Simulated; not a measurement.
Basis sets compared for InH2(nPr) (C₃H₉In). Total charge 0; singlet. Geometry PBE0-D4/def2-SVP. The program on 4 threads of Arm Neoverse V2 on a shared host; times are rough, and most runs start from earlier orbitals.

| atom | x (Å) | y (Å) | z (Å) |
| --- | --- | --- | --- |
| In1 | 1.575 | 1.591 | -1.201 |
| H2 | 1.279 | 3.306 | -1.176 |
| H3 | 3.188 | 1.023 | -1.527 |
| C4 | -0.028 | 0.174 | -0.779 |
| C5 | -0.090 | -0.242 | 0.692 |
| C6 | -1.206 | -1.236 | 0.985 |
| H7 | 0.124 | -0.714 | -1.416 |
| H8 | -0.984 | 0.629 | -1.087 |
| H9 | -0.229 | 0.647 | 1.334 |
| H10 | 0.873 | -0.684 | 1.005 |
| H11 | -1.078 | -2.159 | 0.396 |
| H12 | -1.232 | -1.519 | 2.049 |
| H13 | -2.191 | -0.815 | 0.725 |

In the def2 sets In takes a core potential; there is no spin–orbit coupling.

Binding counts from free atoms (In doublet, H doublet, C triplet) in the same basis, without a counterpoise term.

```
                          level  functions  energy (Eh)  HOMO (eV)  LUMO (eV)  binding per atom (eV)  wall time
                PBE-D4/def2-SVP        113    -309.5635      -5.94      -2.28                   3.58      1.1 s
               PBE-D4/def2-TZVP        197    -309.7042      -5.98      -2.32                   3.56      1.6 s
            r2SCAN-D4/def2-TZVP        197    -309.8671      -6.18      -2.02                   3.53      3.6 s
               PBE0-D4/def2-SVP        113    -309.5940      -7.08      -1.54                   3.56      1.1 s
PBE0-D4/def2-TZVP (with forces)        197    -309.7292      -7.08      -1.59                   3.54      3.5 s
```

Problem. Estimate the rows for PBE-D4/def2-TZVPD, r2SCAN-D4/def2-TZVPD, PBE0-D4/def2-TZVPD.

Solution. 
```json
{"level": "PBE-D4/def2-TZVPD", "functions": "248", "energy (Eh)": "-309.7048", "HOMO (eV)": "-5.99", "LUMO (eV)": "-2.34", "binding per atom (eV)": "3.56", "wall time": "3.3 s"}
{"level": "r2SCAN-D4/def2-TZVPD", "functions": "248", "energy (Eh)": "-309.8676", "HOMO (eV)": "-6.19", "LUMO (eV)": "-2.03", "binding per atom (eV)": "3.53", "wall time": "4.9 s"}
{"level": "PBE0-D4/def2-TZVPD", "functions": "248", "energy (Eh)": "-309.7297", "HOMO (eV)": "-7.09", "LUMO (eV)": "-1.60", "binding per atom (eV)": "3.54", "wall time": "3.9 s"}
```
